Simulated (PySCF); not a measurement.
# `Cc1cccc(N)c1O`, C₇H₉NO

Geometry:
| atom | x (Å) | y (Å) | z (Å) |
| --- | --- | --- | --- |
| C1 | -2.475 | -0.474 | 0.062 |
| C2 | -1.097 | 0.092 | -0.095 |
| C3 | -0.876 | 1.357 | -0.621 |
| C4 | 0.405 | 1.866 | -0.730 |
| C5 | 1.491 | 1.100 | -0.348 |
| C6 | 1.302 | -0.177 | 0.161 |
| N7 | 2.377 | -0.977 | 0.596 |
| C8 | -0.002 | -0.664 | 0.315 |
| O9 | -0.220 | -1.901 | 0.864 |
| H10 | -2.726 | -0.557 | 1.119 |
| H11 | -3.210 | 0.159 | -0.427 |
| H12 | -2.519 | -1.475 | -0.362 |
| H13 | -1.721 | 1.951 | -0.937 |
| H14 | 0.562 | 2.858 | -1.126 |
| H15 | 2.495 | 1.487 | -0.446 |
| H16 | 3.273 | -0.551 | 0.403 |
| H17 | 2.350 | -1.921 | 0.229 |
| H18 | 0.583 | -2.168 | 1.329 |

Computed with GIAO HCTH407/pcseg-1 magnetisability, rotational g tensor and spin-rotation constants, non-relativistic, gas phase (PySCF). Geometry: GFN2-xTB.

**Question.** Give the nuclear spin-rotation constants along the inertial axes (H = +C I·J) beside the isotropic shieldings.

**Answer.** Rotational constants 2.3177, 1.8115, 1.0258 GHz. A star marks the isotopologue with that one atom substituted, in its own axes.
| atom | isotope | Caa (kHz) | Cbb (kHz) | Ccc (kHz) | mean (kHz) | σ (ppm) |
| --- | --- | --- | --- | --- | --- | --- |
| N7 | 14N | 0.110 | 0.106 | 0.053 | 0.090 | 206.7 |
| H10 | 1H | -0.226 | -0.135 | 0.001 | -0.120 | 29.2 |
| H11 | 1H | -0.023 | -0.114 | -0.113 | -0.083 | 29.9 |
| H12 | 1H | -0.234 | -0.067 | -0.032 | -0.111 | 29.1 |
| H13 | 1H | 0.117 | -0.076 | -0.107 | -0.022 | 25.0 |
| H14 | 1H | -0.240 | 0.196 | -0.105 | -0.050 | 25.1 |
| H15 | 1H | 0.127 | -0.093 | -0.110 | -0.025 | 25.2 |
| H16 | 1H | 0.007 | -0.133 | -0.129 | -0.085 | 28.9 |
| H17 | 1H | -0.272 | -0.062 | -0.059 | -0.131 | 29.5 |
| H18 | 1H | -0.006 | -0.149 | -0.113 | -0.089 | 27.9 |
| C1 | 13C* | 0.296 | 0.253 | 0.150 | 0.233 | 171.0 |
| C2 | 13C* | 0.944 | 0.684 | 0.117 | 0.582 | 66.0 |
| C3 | 13C* | 0.925 | 0.625 | 0.137 | 0.562 | 70.0 |
| C4 | 13C* | 0.722 | 0.800 | 0.111 | 0.544 | 73.4 |
| C5 | 13C* | 0.890 | 0.590 | 0.135 | 0.538 | 78.0 |
| C6 | 13C* | 0.952 | 0.668 | 0.150 | 0.590 | 59.4 |
| C8 | 13C* | 0.838 | 0.797 | 0.192 | 0.609 | 46.0 |
| O9 | 17O* | -0.393 | -0.306 | -0.067 | -0.255 | 232.0 |

For the geometry as given, no vibrational averaging.

Time and hardware: the PySCF run behind this (18 atoms in its input) took 37 s of wall time on one thread of Arm Neoverse V2, with a peak memory of 0.68 GiB. The host was shared, so the time is rough.
